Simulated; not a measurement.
Values are calculated unless marked as measured or tabulated.
Np V, 89 electrons, occupied as [Xe] 4f14 5d10 5f3 6s1 6p6 6d1 (not the ground configuration). Code: a radial shooting solver on a logarithmic mesh with Libxc functionals. Model: Dirac Kohn-Sham, LDA (Slater exchange, Perdew-Wang correlation), spin-unpolarised, spherical densities, point nucleus; open shells are shared between the two j in proportion to 2j + 1.

Normalised radial functions P(r) = r R(r) (large component), r in bohr:

```
   r/bohr * 6p1/2 (the largest magnitude, 0.972, reaches the edge; | marks zero)
0.0007313                             *
0.0009833                             *
 0.001333                             *
 0.001806                             |*
 0.002448                             |*
 0.003291                             |*
  0.00446                             |*
 0.006044                             | *
 0.008126                             |  *
  0.01101                             |   *
  0.01493                             |   *
  0.02023                             |    *
   0.0272                             |    *
  0.03686                             |   *
  0.04996                             *
  0.06716                         *   |
  0.09102                      *      |
   0.1234                        *    |
   0.1672                             |  *
   0.2248                             |         *
   0.3046                             |     *
   0.4129                      *      |
   0.5551              *              |
   0.7523                         *   |
     1.02                             |                *
    1.382                             |                          *
    1.858                             |                    *
    2.518                             |        *
    3.412                             | *
    4.588                             *
    6.218                             *
```

6p1/2: eigenvalue -70.474 eV, 4 radial nodes at r = 0.0514, 0.152, 0.353, 0.796 bohr, <r> = 1.54 bohr, 90 % of the charge inside 2.19 bohr.

Cost: the run behind this needed 0.3 s of wall time on one thread (processor not recorded).
